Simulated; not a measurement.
Reactions of `B[CH2][GeH3]`.

Computed with an electronic-structure code on PBE0-D4/def2-TZVP structures; ΔE is electronic, products minus reactants. CCSD(T)/CBS is the MP2 limit (def2-TZVPP, def2-QZVPP) plus CCSD(T) − MP2 in def2-TZVPP, frozen cores. This one scheme is used for every species. def2 core potentials past Kr. For Ge, In outer-core shells are correlated without core-valence functions, which leaves a few kJ/mol of doubt a bond. Scalar relativity is left out up to krypton. One conformer a species, not always the lowest.

Question: Order these by ΔE at CCSD(T)/CBS, lowest first. (Estimate.)
A. `B[CH2][GeH3]` + HCl → `BCCl` + GeH₄
B. `B[CH2][GeH3]` + `OC(F)Cl` → `BOC(F)Cl` + `[CH3][GeH3]`
C. `B[CH2][GeH3]` + `C[NH][InH2]` → `C[N]([GeH3])[InH2]` + `BC`
D. `B[CH2][GeH3]` + `[OH][Al]([OH])[F]` → `B[O][Al]([OH])[F]` + `[CH3][GeH3]`

Answer: D (-27.5 kcal/mol), B (-24.5 kcal/mol), C (-1.5 kcal/mol), A (+18.8 kcal/mol).

Largest T1 diagnostic: 0.016, for `C[NH][InH2]`.

Wall times of runs on species here: PBE0-D4/def2-TZVP vibrational analysis (12 runs), 1.5 s to 2.7 min each. They ran on 2 threads of various AMD EPYC and Arm Neoverse processors (where recorded), plus one NVIDIA H100 GPU for one of the runs. Some shared hosts and GPUs; development build.
